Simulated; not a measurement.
`[CH3][Zn][CH](F)S` + `N=CO` → `[CH3][Zn][O]C=N` + `FCS`  (ligand exchange at a Zn–C bond)

Program: an electronic-structure code. Geometries: PBE0-D4/def2-TZVP. ΔE: electronic, gas phase. CCSD(T)/CBS is the MP2 limit (def2-TZVPP, def2-QZVPP) plus CCSD(T) − MP2 in def2-TZVPP, frozen cores. This one scheme is used for every species. DFT in def2-TZVPP. Scalar relativity is left out up to krypton. Each species was taken in one conformer, which may not be the lowest.

`[CH3][Zn][CH](F)S`:

Cartesian coordinates in Å:
```
C -0.746 0.975 -1.808
Zn 0.176 0.112 -0.342
C 1.050 -0.783 1.180
F 1.862 0.088 1.913
S -0.157 -1.596 2.231
H -0.895 0.276 -2.635
H -1.726 1.341 -1.492
H -0.169 1.825 -2.181
H 1.693 -1.610 0.860
H -1.088 -0.628 2.275
```

`N=CO`:

```xyz
6

N    -0.317    0.966   -0.205
C     0.285   -0.120   -0.006
O    -0.357   -1.233    0.360
H     0.327    1.701   -0.476
H     1.357   -0.310   -0.097
H    -1.295   -1.003    0.424
```

`[CH3][Zn][O]C=N`:

Cartesian coordinates in Å:
```
C 1.918 0.184 -1.278
Zn 0.588 -0.294 0.016
O -0.573 -0.839 1.295
C -1.805 -0.386 1.452
N -2.455 0.483 0.796
H 1.932 -0.540 -2.095
H 1.703 1.171 -1.693
H 2.907 0.209 -0.817
H -2.310 -0.866 2.295
H -1.905 0.877 0.028
```

`FCS`:

```xyz
6

F     0.172   -0.340   -1.480
C    -0.288    0.215   -0.310
S     0.952    0.264    0.978
H    -1.160   -0.354    0.015
H    -0.568    1.252   -0.505
H     0.891   -1.037    1.302
```

```csv
level,ΔE (kJ/mol)
revPBE-D4,-62.5
r2SCANh-D4,-71.0
CAM-B3LYP-D4,-74.2
MP2/def2-SVP,-85.9
CCSD/def2-SVP,-87.4
CCSD(T)/def2-SVP,-85.7
CCSD/def2-TZVPP,-78.2
HF/def2-QZVPP,-97.0
```

Task: What does CCSD(T)/CBS give? (Best estimate.)

Result: The calculation gave: -73.9 kJ/mol. The listed levels differ from it by 11.4, 2.9, -0.3, -12.0, -13.5, -11.8, -4.3, -23.1 kJ/mol.

Largest T1 diagnostic among the species: 0.016.

At CCSD(T), def2-SVP lies −11.8 kJ/mol from the extrapolated value and def2-TZVPP −2.2 kJ/mol. From BLYP to BHLYP (50 % exact exchange), in def2-TZVPP and without D4, ΔE moves by −10.0 kJ/mol.

Wall times of runs on species here (6 to 10 atoms): CCSD(T)/def2-SVP single point (2 runs), 0.55 to 0.75 s each on 2 threads; PBE-D4/def2-TZVPP single point (4 runs), 0.9 to 3 s each on 2 to 4 threads; CAM-B3LYP-D4/def2-TZVPP single point (4 runs), 1 to 7.5 s each on 2 to 4 threads; MP2/def2-QZVPP single point, 7 s on 2 threads; PBE0-D4/def2-TZVP relaxation (4 runs), 8 to 51 s each on 2 to 4 threads; CCSD(T)/def2-QZVPP single point, 9.2 min on 2 threads. They ran on various Arm Neoverse and Intel Xeon processors. The hosts were shared, so the times are rough. The program was a development build.
